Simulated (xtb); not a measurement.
xtb input (GFN1-xTB):

```bash
xtb mol.xyz --gfn 1 --opt tight --chrg 0 --uhf 0
```
mol.xyz:
```
2

Ga    -0.00000000    -0.00000000    -0.40510264
F      0.00000000     0.00000000     1.39535353
```

Output:

```
           -------------------------------------------------
          |                Calculation Setup                |
           -------------------------------------------------

           -------------------------------------------------
          |                 G F N 1 - x T B                 |
           -------------------------------------------------

        Reference                      10.1021/acs.jctc.7b00118
      * Hamiltonian:
        H0-scaling (s, p, d)           1.850000    2.250000    2.000000
        zeta-weighting                 0.000000
      * Dispersion:
        s8                             2.400000
        a1                             0.630000
        a2                             5.000000
        s9                             0.000000
      * Repulsion:
        kExp                           1.500000
        rExp                           1.000000
      * Coulomb:
        alpha                          2.000000
        third order                    atomic
        anisotropic                    false
      * Halogen bond correction:
        rad-scale                      1.300000
        damping                        0.440000

          ...................................................
          :                      SETUP                      :
          :.................................................:
          :  # basis functions                  14          :
          :  # atomic orbitals                  13          :
          :  # shells                            5          :
          :  # electrons                        10          :
          :  # halogen bonds                     0          :
          :  max. iterations                   250          :
          :  Hamiltonian                  GFN1-xTB          :
          :  restarted?                      false          :
          :  GBSA solvation                  false          :
          :  PC potential                    false          :
          :  electronic temp.          300.0000000     K    :
          :  accuracy                    1.0000000          :
          :  -> integral cutoff          0.2500000E+02      :
          :  -> integral neglect         0.1000000E-07      :
          :  -> SCF convergence          0.1000000E-05 Eh   :
          :  -> wf. convergence          0.2000000E-04 e    :
          :  Broyden damping             0.4000000          :
          :  net charge                          0          :
          :  unpaired electrons                  0          :
          ...................................................

 iter      E             dE          RMSdq      gap      omega  full diag
   1     -6.5075799 -0.650758E+01  0.493E+00    7.05       0.0  T
   2     -6.5092578 -0.167787E-02  0.266E+00    6.76       1.0  T
   3     -6.5092578 -0.254063E-08  0.382E-01    6.70       1.0  T
   4     -6.5092657 -0.791702E-05  0.602E-03    6.72      11.7  T
   5     -6.5092657 -0.318606E-07  0.249E-03    6.72      28.4  T
   6     -6.5092657 -0.171737E-08  0.171E-04    6.72     413.8  T
   7     -6.5092657 -0.523270E-10  0.330E-07    6.72  100000.0  T
[...]
         #    Occupation            Energy/Eh            Energy/eV
      -------------------------------------------------------------
         1        2.0000           -0.7342627             -19.9803
         2        2.0000           -0.5073252             -13.8050
         3        2.0000           -0.4473621             -12.1733
         4        2.0000           -0.4473621             -12.1733
         5        2.0000           -0.4154250             -11.3043 (HOMO)
         6                         -0.1711600              -4.6575 (LUMO)
         7                         -0.1711600              -4.6575
         8                         -0.0893589              -2.4316
         9                         -0.0893589              -2.4316
        10                         -0.0873205              -2.3761
       ...                                ...                  ...
        13                          0.1074543               2.9240
      -------------------------------------------------------------
                  HL-Gap            0.2442650 Eh            6.6468 eV
             Fermi-level           -0.2932925 Eh           -7.9809 eV

 SCC (total)                   0 d,  0 h,  0 min,  0.001 sec
 SCC setup                      ...        0 min,  0.000 sec (  4.066%)
 Dispersion                     ...        0 min,  0.000 sec (  1.304%)
 classical contributions        ...        0 min,  0.000 sec (  0.361%)
 integral evaluation            ...        0 min,  0.001 sec ( 41.775%)
 iterations                     ...        0 min,  0.000 sec ( 17.230%)
 molecular gradient             ...        0 min,  0.000 sec ( 27.011%)
 printout                       ...        0 min,  0.000 sec (  7.310%)

         :::::::::::::::::::::::::::::::::::::::::::::::::::::
         ::                     SUMMARY                     ::
         :::::::::::::::::::::::::::::::::::::::::::::::::::::
         :: total energy              -6.507929214016 Eh    ::
         :: gradient norm              0.000108638116 Eh/a0 ::
         :: HOMO-LUMO gap              6.646789777672 eV    ::
         ::.................................................::
         :: SCC energy                -6.509025273739 Eh    ::
         :: -> electrostatic           0.042210576153 Eh    ::
         :: repulsion energy           0.001253332361 Eh    ::
         :: dispersion energy         -0.000157272639 Eh    ::
         :: halogen bond corr.         0.000000000000 Eh    ::
         :: add. restraining           0.000000000000 Eh    ::
         :: total charge              -0.000000000000 e     ::
         :::::::::::::::::::::::::::::::::::::::::::::::::::::

           -------------------------------------------------
          |                Property Printout                |
           -------------------------------------------------

    * Orbital Energies and Occupations

         #    Occupation            Energy/Eh            Energy/eV
      -------------------------------------------------------------
         1        2.0000           -0.7342627             -19.9803
         2        2.0000           -0.5073252             -13.8050
         3        2.0000           -0.4473621             -12.1733
         4        2.0000           -0.4473621             -12.1733
         5        2.0000           -0.4154250             -11.3043 (HOMO)
         6                         -0.1711600              -4.6575 (LUMO)
         7                         -0.1711600              -4.6575
         8                         -0.0893589              -2.4316
         9                         -0.0893589              -2.4316
        10                         -0.0873205              -2.3761
        11                         -0.0637361              -1.7343
        12                         -0.0637361              -1.7343
        13                          0.1074543               2.9240
      -------------------------------------------------------------
                  HL-Gap            0.2442650 Eh            6.6468 eV
             Fermi-level           -0.2932925 Eh           -7.9809 eV

  Mulliken/CM5 charges         n(s)   n(p)   n(d)
     1Ga    0.42477  0.43511   1.960  0.473  0.143
     2F    -0.42477 -0.43511   1.804  5.620  0.000

Wiberg/Mayer (AO) data.
largest (>0.10) Wiberg bond orders for each atom

 ---------------------------------------------------------------------------
     #   Z sym  total        # sym  WBO       # sym  WBO       # sym  WBO
 ---------------------------------------------------------------------------
     1  31 Ga   1.036 --     2 F    1.036
     2   9 F    1.036 --     1 Ga   1.036
 ---------------------------------------------------------------------------

Topologies differ in total number of bonds
Writing topology from bond orders to xtbtopo.mol

 dipole moment from electron density (au)
     X       Y       Z
  -0.0000   0.0000  -1.7307  total (Debye):    4.399

           -------------------------------------------------
          |                Geometry Summary                 |
           -------------------------------------------------

      molecular mass/u    :       88.7214692
   center of mass at/Å    :        0.0000000       0.0000000      -0.0422662
  moments of inertia/u·Å² :        0.0000000E+00   0.5276257E+02   0.5276257E+02
rotational constants/cm⁻¹ :             Infinity   0.3194998E+00   0.3194998E+00

optimized geometry written to: xtbopt.xyz

           -------------------------------------------------
          | TOTAL ENERGY               -6.507929214016 Eh   |
          | GRADIENT NORM               0.000108638116 Eh/α |
          | HOMO-LUMO GAP               6.646789777672 eV   |
           -------------------------------------------------

------------------------------------------------------------------------
------------------------------------------------------------------------
 total:
Note: The following floating-point exceptions are signalling: IEEE_DIVIDE_BY_ZERO IEEE_DENORMAL
normal termination of xtb
 SCF:
 ANC optimizer:
```
